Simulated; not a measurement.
The numbers below are computed, except where a source is named.
Isoelectronic series with 30 electrons, all held in the configuration [Ar] 3d10 4s2, which need not be the ground one along the series. Level of theory: scalar-relativistic Kohn-Sham, r2SCAN, spin-unpolarised, spherical densities, finite nucleus; meta-GGA in the generalised Kohn-Sham scheme; Fermi nuclear charge, rms radius of each element as measured or else 0.836 A^(1/3) + 0.57 fm (a radial shooting solver on a logarithmic mesh with Libxc functionals). Total energies (hartree) and orbital eigenvalues (hartree):

ion    E (hartree)         4s         3d         3p
Zn     -1796.29857   -0.22858   -0.38444   -3.16282
Sr8+   -3161.53914   -5.54420   -9.46934  -14.30355
Pd16+  -4951.03868  -15.39761  -26.28375  -33.37675
Xe24+  -7179.86890  -29.66808  -50.39176  -60.04104
Sm32+   -9869.4878  -48.50097  -81.74520  -94.40200
Yb40+  -13048.2090  -72.14531  -120.3652  -136.6668
Pt48+  -16753.1511  -100.9531  -166.3034  -187.1091
Rn56+  -21032.8636  -135.4048  -219.6307  -246.0636
Pu64+  -25953.0368  -176.1636  -280.4330  -313.9285
No72+  -31605.7850  -224.1694  -348.8064  -391.1690
Ds80+  -38117.4689  -280.7424  -424.8585  -478.3289
Og88+  -45680.8913  -347.8660  -508.6996  -576.0327

Cost: 12 timed runs behind this took 0.1 to 5.5 s of wall time each (median 0.11 s), on one thread of Arm Neoverse N1. The hosts were shared with other jobs.
